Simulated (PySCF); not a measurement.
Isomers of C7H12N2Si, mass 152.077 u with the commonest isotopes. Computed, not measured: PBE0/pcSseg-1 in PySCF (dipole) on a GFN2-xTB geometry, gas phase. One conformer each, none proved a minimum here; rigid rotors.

Problem. Order these by rotational constant C, smallest first.
A. `[CH3:1][NH:2][SiH2:3][CH2:4][c:5]1[cH:6][cH:7][cH:8][cH:9][n:10]1` with C1–N2–Si3–C4 178°, N2–Si3–C4–C5 -173°, Si3–C4–C5–C6 87°
B. `[CH3:1][c:2]1[cH:3][cH:4][cH:5][cH:6][c:7]1[NH:8][NH:9][SiH3:10]` with C6–C7–N8–N9 -26°, C7–N8–N9–Si10 -67°
C. `[CH:1]#[C:2][CH2:3][C@H:4]([CH2:5][CH2:6][C:7]#[N:8])[NH:9][SiH3:10]` with C2–C3–C4–C5 -64°, C3–C4–C5–C6 173°, C4–C5–C6–C7 -67°, C3–C4–N9–Si10 -93°
D. `[CH3:1][CH2:2][NH:3][SiH2:4][c:5]1[cH:6][cH:7][cH:8][cH:9][n:10]1` with C1–C2–N3–Si4 -82°, C2–N3–Si4–C5 -179°, N3–Si4–C5–C6 72°
E. `[CH2:1]=[CH:2][c:3]1[cH:4][n:5][n:6]([SiH:7]([CH3:8])[CH3:9])[cH:10]1` with C1–C2–C3–C4 180°, N5–N6–Si7–C8 60°
F. `[CH3:1][NH:2][CH2:3][SiH2:4][c:5]1[cH:6][cH:7][cH:8][cH:9][n:10]1` with C1–N2–C3–Si4 -179°, N2–C3–Si4–C5 -179°, C3–Si4–C5–C6 143°

Solution. F (443.2 MHz), A (468.1 MHz), D (491.9 MHz), E (556.9 MHz), C (576.8 MHz), B (607.0 MHz).

Problem. Order these by out-of-plane moment Σ m c² = (Ia + Ib − Ic)/2, smallest first.
A. `[CH3:1][CH2:2][NH:3][SiH2:4][c:5]1[cH:6][cH:7][cH:8][cH:9][n:10]1` with C1–C2–N3–Si4 -82°, C2–N3–Si4–C5 -179°, N3–Si4–C5–C6 72°
B. `[CH:1]#[C:2][CH2:3][C@H:4]([CH2:5][CH2:6][C:7]#[N:8])[NH:9][SiH3:10]` with C2–C3–C4–C5 -64°, C3–C4–C5–C6 173°, C4–C5–C6–C7 -67°, C3–C4–N9–Si10 -93°
C. `[CH2:1]=[CH:2][c:3]1[cH:4][n:5][n:6]([SiH:7]([CH3:8])[CH3:9])[cH:10]1` with C1–C2–C3–C4 180°, N5–N6–Si7–C8 60°
D. `[CH3:1][NH:2][SiH2:3][CH2:4][c:5]1[cH:6][cH:7][cH:8][cH:9][n:10]1` with C1–N2–Si3–C4 178°, N2–Si3–C4–C5 -173°, Si3–C4–C5–C6 87°
E. `[CH3:1][c:2]1[cH:3][cH:4][cH:5][cH:6][c:7]1[NH:8][NH:9][SiH3:10]` with C6–C7–N8–N9 -26°, C7–N8–N9–Si10 -67°
F. `[CH3:1][NH:2][Si@@H:3]([CH3:4])[c:5]1[cH:6][cH:7][cH:8][cH:9][n:10]1` with C1–N2–Si3–C4 51°, N2–Si3–C5–C6 169°
G. `[CH3:1][NH:2][CH2:3][SiH2:4][c:5]1[cH:6][cH:7][cH:8][cH:9][n:10]1` with C1–N2–C3–Si4 -179°, N2–C3–Si4–C5 -179°, C3–Si4–C5–C6 143°

Solution. G (22.97 u·Å²), F (33.11 u·Å²), D (46.48 u·Å²), E (47.30 u·Å²), A (53.66 u·Å²), C (81.77 u·Å²), B (94.56 u·Å²).

Problem. Order these by dipole moment, largest first.
A. `[CH3:1][NH:2][CH2:3][SiH2:4][c:5]1[cH:6][cH:7][cH:8][cH:9][n:10]1` with C1–N2–C3–Si4 -179°, N2–C3–Si4–C5 -179°, C3–Si4–C5–C6 143°
B. `[CH3:1][NH:2][SiH2:3][CH2:4][c:5]1[cH:6][cH:7][cH:8][cH:9][n:10]1` with C1–N2–Si3–C4 178°, N2–Si3–C4–C5 -173°, Si3–C4–C5–C6 87°
C. `[CH3:1][c:2]1[cH:3][cH:4][cH:5][cH:6][c:7]1[NH:8][NH:9][SiH3:10]` with C6–C7–N8–N9 -26°, C7–N8–N9–Si10 -67°
D. `[CH:1]#[C:2][CH2:3][C@H:4]([CH2:5][CH2:6][C:7]#[N:8])[NH:9][SiH3:10]` with C2–C3–C4–C5 -64°, C3–C4–C5–C6 173°, C4–C5–C6–C7 -67°, C3–C4–N9–Si10 -93°
E. `[CH3:1][CH2:2][NH:3][SiH2:4][c:5]1[cH:6][cH:7][cH:8][cH:9][n:10]1` with C1–C2–N3–Si4 -82°, C2–N3–Si4–C5 -179°, N3–Si4–C5–C6 72°
F. `[CH3:1][NH:2][Si@@H:3]([CH3:4])[c:5]1[cH:6][cH:7][cH:8][cH:9][n:10]1` with C1–N2–Si3–C4 51°, N2–Si3–C5–C6 169°

Solution. D (4.53 D), E (1.96 D), A (1.78 D), F (1.58 D), B (1.21 D), C (0.79 D).

```csv
SMILES,point group,Ia (u·Å²),Ib (u·Å²),Ic (u·Å²),κ,μa (D),μb (D),μc (D)
C#CC[C@H](CCC#N)N[SiH3],C1,498.31,567.05,876.25,0.44,0.61,2.33,3.84
CNC[SiH2]c1ccccn1,C1,156.24,1030.02,1140.32,-0.97,1.76,0.19,0.16
CCN[SiH2]c1ccccn1,C1,161.14,973.62,1027.45,-0.98,0.71,1.27,1.30
Cc1ccccc1NN[SiH3],C1,262.27,664.96,832.63,-0.77,0.67,0.39,0.16
C=Cc1cnn([SiH](C)C)c1,Cs,185.41,885.59,907.46,-0.99,1.10,1.35,0.00
CN[SiH2]Cc1ccccn1,C1,137.71,1034.89,1079.63,-0.99,0.44,1.09,0.25
CN[Si@@H](C)c1ccccn1,C1,215.21,740.27,889.25,-0.87,1.34,0.66,0.51
```

Time and hardware: 7 timed runs behind this (PBE0/pcSseg-1 NMR shielding; inputs of 22 atoms) needed 49 s to 2.1 min of wall time each (median 1.7 min), on one thread of Arm Neoverse N1 or Arm Neoverse V1. The hosts were shared with other jobs, which can slow a run.
